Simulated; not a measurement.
One change: `CB[SiH2]SC` becomes `BS[SiH2]BC`.

PBE0-D4/def2-TZVP geometries, multiplicity 1. Each molecule was computed in one conformer, which needn't be the lowest.

| property | `CB[SiH2]SC` |
| --- | --- |
| HOMO–LUMO gap (B3LYP/def2-TZVPP) / eV | 4.46 |
| size of the dipole moment (PBE/def2-TZVPP) / D | 0.18 |
| size of the dipole moment (ωB97M-V/def2-TZVPP) / D | 0.22 |
| HOMO energy (ωB97M-V/def2-TZVPP) / eV | -8.93 |
| LUMO energy (ωB97M-V/def2-TZVPP) / eV | 0.10 |
| HOMO energy (PBE/def2-TZVPP) / eV | -5.54 |

Task: What does the change do to each property? (Estimate.)

Result: the program gave:
| property | `BS[SiH2]BC` | shift |
| --- | --- | --- |
| HOMO–LUMO gap (B3LYP/def2-TZVPP) / eV | 5.16 | 0.70 |
| size of the dipole moment (PBE/def2-TZVPP) / D | 1.84 | 1.66 |
| size of the dipole moment (ωB97M-V/def2-TZVPP) / D | 1.97 | 1.75 |
| HOMO energy (ωB97M-V/def2-TZVPP) / eV | -9.66 | -0.73 |
| LUMO energy (ωB97M-V/def2-TZVPP) / eV | -0.12 | -0.22 |
| HOMO energy (PBE/def2-TZVPP) / eV | -6.48 | -0.94 |

With PBE0 the HOMO falls by 0.84 eV and the LUMO falls by 0.19 eV, so the gap widens by about 0.65 eV. PBE moves the HOMO by -0.94 eV and ωB97M-V by -0.73 eV. Dipoles are sizes alone; their direction can turn.

B3LYP here is the variant with VWN-RPA as its local correlation; programs differ in this.

Positive LUMOs are unbound, so they and the gaps depend on the basis.

Wall times of runs on species here (13 to 14 atoms): PBE0-D4/def2-TZVPP single point (2 runs), 4.8 to 6.5 s each; B97M-V/def2-TZVPP single point, 11 s; wB97M-V/def2-TZVPP single point (2 runs), 14 to 24 s each; PBE0-D4/def2-TZVP relaxation (2 runs), 51 s to 2 min each; PBE0-D4/def2-TZVP vibrational analysis, 4.3 min. They ran on 4 threads of Arm Neoverse N1 (where recorded). Some hosts were shared, so the times are rough. The program was a development build.
